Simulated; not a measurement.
Born–Oppenheimer molecular dynamics of ClH6NSSi (10 atoms, charge 0, multiplicity 1). It starts at the highest image of a converged band. Of that band: Neighbouring images differ by up to 1.6 eV, so the band resolves the path poorly. A vibrational analysis at the climbing image gives one clearly imaginary mode, 169i cm⁻¹: a first-order saddle point.

Level of theory: RHF/6-31G*.

| Property | Result |
| --- | --- |
| ensemble | NVE (velocity Verlet) |
| time step | 0.5 fs |
| steps asked | 200 |
| starting velocities drawn for | 100 K |
| seed | 7865 |

Frames 2.5 fs apart, positions in Å.

Velocities at 60 fs (Å/ps):

```
Si 0.35 0.35 1.06
N 0.44 0.93 -2.43
H -1.20 -4.45 -2.26
H 1.11 -2.02 -7.69
Cl -0.03 0.12 0.25
H -4.58 -0.99 1.56
H -21.33 -1.25 -1.47
S 0.54 -0.77 0.17
H -1.55 -0.86 0.02
H -4.34 7.32 -0.02
```

```xyz
10
Properties=species:S:1:pos:R:3 time_fs=60 energy_less_start_eV=0.061 T=41
Si 0.226 0.036 0.086
N -0.073 -0.247 1.906
H -1.038 -0.336 2.113
H 0.341 0.496 2.483
Cl 2.104 0.771 -0.198
H -0.556 1.268 -0.025
H -0.440 -0.969 -0.750
S 1.541 -2.569 0.961
H 0.444 -3.233 0.579
H 0.420 -1.131 2.134
10
Properties=species:S:1:pos:R:3 time_fs=62.5 energy_less_start_eV=0.068 T=35
Si 0.227 0.037 0.088
N -0.070 -0.243 1.901
H -1.058 -0.344 2.116
H 0.331 0.483 2.457
Cl 2.104 0.771 -0.197
H -0.574 1.269 -0.021
H -0.481 -0.963 -0.747
S 1.542 -2.571 0.962
H 0.445 -3.238 0.581
H 0.412 -1.121 2.129
10
Properties=species:S:1:pos:R:3 time_fs=65 energy_less_start_eV=0.065 T=38
Si 0.227 0.036 0.090
N -0.070 -0.240 1.897
H -1.064 -0.342 2.123
H 0.318 0.494 2.447
Cl 2.104 0.771 -0.197
H -0.596 1.271 -0.017
H -0.493 -0.938 -0.726
S 1.543 -2.573 0.962
H 0.455 -3.247 0.587
H 0.415 -1.133 2.116
10
Properties=species:S:1:pos:R:3 time_fs=67.5 energy_less_start_eV=0.075 T=28
Si 0.227 0.037 0.090
N -0.072 -0.240 1.894
H -1.038 -0.328 2.124
H 0.310 0.527 2.459
Cl 2.104 0.771 -0.197
H -0.611 1.266 -0.013
H -0.482 -0.915 -0.705
S 1.543 -2.574 0.961
H 0.468 -3.265 0.593
H 0.425 -1.147 2.099
10
Properties=species:S:1:pos:R:3 time_fs=70 energy_less_start_eV=0.061 T=41
Si 0.226 0.039 0.090
N -0.072 -0.238 1.895
H -1.041 -0.317 2.128
H 0.293 0.527 2.457
Cl 2.104 0.771 -0.197
H -0.614 1.254 -0.010
H -0.466 -0.922 -0.705
S 1.543 -2.575 0.961
H 0.479 -3.294 0.598
H 0.433 -1.142 2.079
10
Properties=species:S:1:pos:R:3 time_fs=72.5 energy_less_start_eV=0.054 T=49
Si 0.225 0.042 0.091
N -0.070 -0.235 1.898
H -1.066 -0.317 2.131
H 0.283 0.508 2.449
Cl 2.104 0.771 -0.197
H -0.609 1.245 -0.010
H -0.446 -0.959 -0.729
S 1.543 -2.576 0.960
H 0.493 -3.328 0.605
H 0.439 -1.126 2.066
10
Properties=species:S:1:pos:R:3 time_fs=75 energy_less_start_eV=0.029 T=72
Si 0.223 0.045 0.090
N -0.072 -0.234 1.901
H -1.055 -0.328 2.122
H 0.301 0.514 2.469
Cl 2.104 0.770 -0.197
H -0.608 1.248 -0.016
H -0.410 -0.996 -0.752
S 1.542 -2.577 0.960
H 0.515 -3.361 0.614
H 0.446 -1.121 2.070
10
Properties=species:S:1:pos:R:3 time_fs=77.5 energy_less_start_eV=0.030 T=72
Si 0.221 0.048 0.088
N -0.074 -0.232 1.905
H -1.037 -0.346 2.113
H 0.321 0.517 2.490
Cl 2.104 0.769 -0.197
H -0.612 1.261 -0.028
H -0.352 -1.006 -0.758
S 1.541 -2.578 0.959
H 0.542 -3.393 0.626
H 0.450 -1.129 2.086
10
Properties=species:S:1:pos:R:3 time_fs=80 energy_less_start_eV=0.020 T=81
Si 0.219 0.050 0.086
N -0.071 -0.228 1.911
H -1.055 -0.367 2.121
H 0.318 0.491 2.489
Cl 2.104 0.768 -0.197
H -0.618 1.270 -0.046
H -0.286 -0.996 -0.753
S 1.540 -2.578 0.958
H 0.568 -3.427 0.637
H 0.441 -1.131 2.099
10
Properties=species:S:1:pos:R:3 time_fs=82.5 energy_less_start_eV=0.044 T=58
Si 0.217 0.053 0.083
N -0.069 -0.228 1.917
H -1.059 -0.376 2.136
H 0.308 0.483 2.500
Cl 2.103 0.768 -0.197
H -0.623 1.266 -0.065
H -0.234 -0.993 -0.760
S 1.540 -2.579 0.958
H 0.589 -3.465 0.649
H 0.425 -1.125 2.101
10
Properties=species:S:1:pos:R:3 time_fs=85 energy_less_start_eV=0.040 T=62
Si 0.216 0.059 0.081
N -0.069 -0.231 1.921
H -1.031 -0.368 2.149
H 0.302 0.505 2.529
Cl 2.103 0.767 -0.197
H -0.629 1.248 -0.083
H -0.207 -1.011 -0.787
S 1.539 -2.580 0.958
H 0.611 -3.498 0.660
H 0.420 -1.126 2.098
10
Properties=species:S:1:pos:R:3 time_fs=87.5 energy_less_start_eV=0.050 T=52
Si 0.216 0.064 0.078
N -0.068 -0.232 1.926
H -1.031 -0.357 2.167
H 0.287 0.505 2.535
Cl 2.103 0.766 -0.197
H -0.644 1.230 -0.098
H -0.199 -1.028 -0.817
S 1.539 -2.581 0.958
H 0.637 -3.524 0.674
H 0.432 -1.141 2.093
```

Of the whole run (100 fs, mean temperature of the second half 52 K): The conserved energy stayed within 0.081 meV per atom of its start (net change 0.062 meV per atom), so the integration is sound. A run of 0.1 ps of so small a system gives no equilibrium averages. The orbitals stay closed-shell, which can raise the energy where a bond breaks towards radicals; this wasn't checked here.

Time of the run: 6.1 min on 1 thread of Arm Neoverse V2 (shared host), peak memory 0.16 GiB.
